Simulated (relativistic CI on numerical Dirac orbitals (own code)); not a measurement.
**Inner-shell lines of Sg⁹⁸⁺**

Calculated at this level of theory: Dirac-Coulomb-Breit CI, orbitals from a KLI potential per configuration, model QED (radiative potential, 1s self-energy scaled to tabulated hydrogen-like ionisation energies), unscaled Slater integrals (own radial code, finite nucleus).

Configuration list: 1s2 2s2 2p4, 1s 2s2 2p5, 1s 2s2 2p4 3p, 1s 2s 2p6, 1s2 2s 2p5, 1s 2s 2p5 3p. Levels of other configurations are missing.

The table holds the strongest lines. The upper levels have an inner-shell vacancy. Auger decay, open to those above the ionisation limit, is not computed, and radiative decays to configurations outside the model are missing too. Absolute energies can be off by a few tenths of a per cent, so close lines can change order. LS names give the leading component, which can be well under half, for lower levels too. Brackets number the levels in order of energy.

| λ (Å) | Upper | Lower | A (s⁻¹) | gA (s⁻¹) |
| --- | --- | --- | --- | --- |
| 0.0927639 | 1s 2s2 2p5 3P°_2 [10] | 1s2 2s2 2p4 1D_2 [4] | 3.94e+16 | 1.97e+17 |
| 0.0927567 | 1s 2s 2p6 3S_1 [14] | 1s2 2s 2p5 3P°_1 [9] | 5.22e+16 | 1.57e+17 |
| 0.0927553 | 1s 2s2 2p5 3P°_2 [10] | 1s2 2s2 2p4 3P_1 [3] | 3.99e+16 | 1.99e+17 |
| 0.0927152 | 1s 2s2 2p5 1P°_1 [11] | 1s2 2s2 2p4 1D_2 [4] | 6.75e+16 | 2.03e+17 |
| 0.092665 | 1s 2s2 2p5 3P°_1 [12] | 1s2 2s2 2p4 3P_0 [7] | 5.32e+16 | 1.60e+17 |
| 0.0874269 | 1s 2s2 2p5 1P°_1 [11] | 1s2 2s2 2p4 1S_0 [2] | 3.96e+16 | 1.19e+17 |
| 0.0874025 | 1s 2s2 2p5 3P°_2 [10] | 1s2 2s2 2p4 3P_2 [1] | 5.99e+16 | 2.99e+17 |
| 0.0873593 | 1s 2s2 2p5 1P°_1 [11] | 1s2 2s2 2p4 3P_2 [1] | 9.88e+16 | 2.96e+17 |
| 0.0873501 | 1s 2s 2p6 3S_1 [14] | 1s2 2s 2p5 3P°_2 [5] | 9.93e+16 | 2.98e+17 |
| 0.087256 | 1s 2s2 2p5 3P°_1 [12] | 1s2 2s2 2p4 1D_2 [4] | 9.96e+16 | 2.99e+17 |
| 0.0872063 | 1s 2s 2p6 1S_0 [15] | 1s2 2s 2p5 1P°_1 [6] | 1.10e+17 | 1.10e+17 |
| 0.0871207 | 1s 2s2 2p5 3P°_0 [13] | 1s2 2s2 2p4 3P_1 [3] | 1.19e+17 | 1.19e+17 |
| 0.0778624 | 1s 2s 2p5 3p 3D_3 [40] | 1s2 2s 2p5 3P°_2 [5] | 9.83e+15 | 6.88e+16 |
| 0.0778583 | 1s 2s2 2p4 3p 3D°_3 [16] | 1s2 2s2 2p4 3P_2 [1] | 1.00e+16 | 7.00e+16 |
| 0.0777302 | 1s 2s2 2p4 3p 3D°_3 [32] | 1s2 2s2 2p4 1D_2 [4] | 1.01e+16 | 7.06e+16 |
| 0.0766788 | 1s 2s 2p5 3p 3P_2 [63] | 1s2 2s 2p5 3P°_2 [5] | 1.34e+16 | 6.72e+16 |
| 0.076653 | 1s 2s2 2p4 3p 3P°_2 [25] | 1s2 2s2 2p4 3P_2 [1] | 2.23e+16 | 1.12e+17 |
| 0.0766411 | 1s 2s2 2p4 3p 3D°_3 [27] | 1s2 2s2 2p4 3P_2 [1] | 1.56e+16 | 1.09e+17 |
| 0.0765452 | 1s 2s2 2p4 3p 3D°_3 [50] | 1s2 2s2 2p4 1D_2 [4] | 1.06e+16 | 7.45e+16 |
| 0.0764392 | 1s 2s2 2p4 3p 3F°_3 [58] | 1s2 2s2 2p4 1D_2 [4] | 1.16e+16 | 8.09e+16 |

The run behind this needed 0.25 s of wall time on one thread (processor not recorded).
